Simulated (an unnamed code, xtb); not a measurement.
**Two structures of C2H2Be2O**

Structure X is `[BeH][O][Be][C]#C`, a singlet and structure Y is a singlet given by its coordinates. Both are isolated molecules in the gas phase, relaxed with r2SCAN-D4/def2-SVP.

X (Å):

```yaml
atoms:
  - { symbol: C, position_ang: [0.0000, 0.0000, -1.6354] }
  - { symbol: C, position_ang: [0.0000, 0.0000, -2.8610] }
  - { symbol: Be, position_ang: [0.0000, 0.0000, 2.8449] }
  - { symbol: Be, position_ang: [0.0000, 0.0000, -0.0024] }
  - { symbol: O, position_ang: [0.0000, 0.0000, 1.4149] }
  - { symbol: H, position_ang: [0.0000, 0.0000, 4.1767] }
  - { symbol: H, position_ang: [0.0000, 0.0000, -3.9377] }
```

Y (Å):

```yaml
atoms:
  - { symbol: C, position_ang: [0.0000, 0.0000, -0.0454] }
  - { symbol: C, position_ang: [0.0000, 0.0000, -1.2843] }
  - { symbol: Be, position_ang: [0.0000, 0.0000, 1.5973] }
  - { symbol: Be, position_ang: [0.0000, 0.0000, -2.9248] }
  - { symbol: O, position_ang: [0.0000, 0.0000, 2.9819] }
  - { symbol: H, position_ang: [0.0000, 0.0000, -4.2557] }
  - { symbol: H, position_ang: [0.0000, 0.0000, 3.9310] }
```

Close contacts (Å): C1–C2 1.24, C1–Be3 1.64, C2–Be4 1.64, Be3–O5 1.38, Be4–H6 1.33, O5–H7 0.95.

Task: Which of the two would you expect CCSD(T)/def2-TZVPP electronic energies to favour?

Result: Structure X; the calculation gives E(Y) − E(X) = +1.383 eV.

The same difference at several levels:

```
             level            geometry  E(Y) − E(X) (eV)  departure from the last row (eV)  job, with rough time for the two
r2SCAN-D4/def2-SVP  r2SCAN-D4/def2-SVP              +1.271                            −0.112             optimisation, 1.8 min
     HF/def2-TZVPP  r2SCAN-D4/def2-SVP              +1.379                            −0.005           part of the CCSD(T) run
    MP2/def2-TZVPP  r2SCAN-D4/def2-SVP              +1.394                            +0.010           part of the CCSD(T) run
CCSD(T)/def2-TZVPP  r2SCAN-D4/def2-SVP              +1.383                                                  single point, 47 s
```

The levels shown agree on the order. The largest departure from CCSD(T)/def2-TZVPP is that of r2SCAN-D4/def2-SVP, 0.112 eV. Levels run at GFN2-xTB geometries aren't shown.

With harmonic frequencies from r2SCAN-D4/def2-SVP (ideal gas, rigid rotor, one conformer each, 298.15 K, 1 atm): the zero-point term adds −0.029 eV; ΔH is +1.380 and ΔG +1.322 eV.

The correlated steps freeze 3 core orbitals; the last core shell of Be is correlated, in a basis made for valence electrons. Codes used: unnamed code; the last row on 1 thread of Arm Neoverse N1 on a shared host.

Run times: 12 timed runs behind this (inputs of 7 atoms), on one thread of Arm Neoverse N1. The machines were shared, and the unnamed code was a development build.
